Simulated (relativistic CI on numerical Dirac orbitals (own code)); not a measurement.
Method of calculation: Dirac-Coulomb-Breit CI, KLI orbitals optimised for each configuration, a model potential for QED, unscaled Slater integrals (own radial code, finite nucleus).

The strongest absorption lines from the ground level of an ion, among the configurations computed and to levels below about 263 eV (vacuum wavelength in nm, gf): 4.8588 (13), 4.8589 (3.5), 4.8677 (17), 4.8772 (2.8), 4.8794 (8.9), 6.0350 (1.4), 6.2082 (1.3), 6.2227 (0.6).

Task: Which ion is it?
A. Mt³⁴⁺
B. Cn³⁹⁺
C. Sg³³⁺
D. Mt³⁶⁺

Result: D. Mt³⁶⁺ has 73 electrons and the ground level 5s2.5p6.5d5 2D_5/2; the strongest line goes to 5s2.5p6.5d4.5f 2F°_7/2. The pattern of lines fixes the number of electrons, and along that sequence the line energies rise steadily with the charge (about as its square where n changes within one kind of shell, about linearly where n is kept but much faster in heavy ions where fine structure, which grows about as Z⁴, sets the gap, and irregularly where shells cross), which fixes Z. Configurations outside the model, such as inner-shell arrays, can give stronger lines. At this charge energies of transitions that change n are usually good to better than 1 %, and those within a shell (Δn = 0) to a few per cent. Terms inside the open d or f shell come out 10 to 20 % too wide with unscaled integrals.

LS names give the leading component of a level, which can be under half, so a name can repeat, a term be missing and a line seem to break the LS rules.

The run behind this needed 0.98 s of wall time on one thread of Intel Xeon 6975P-C (Granite Rapids). The host was shared with other jobs.
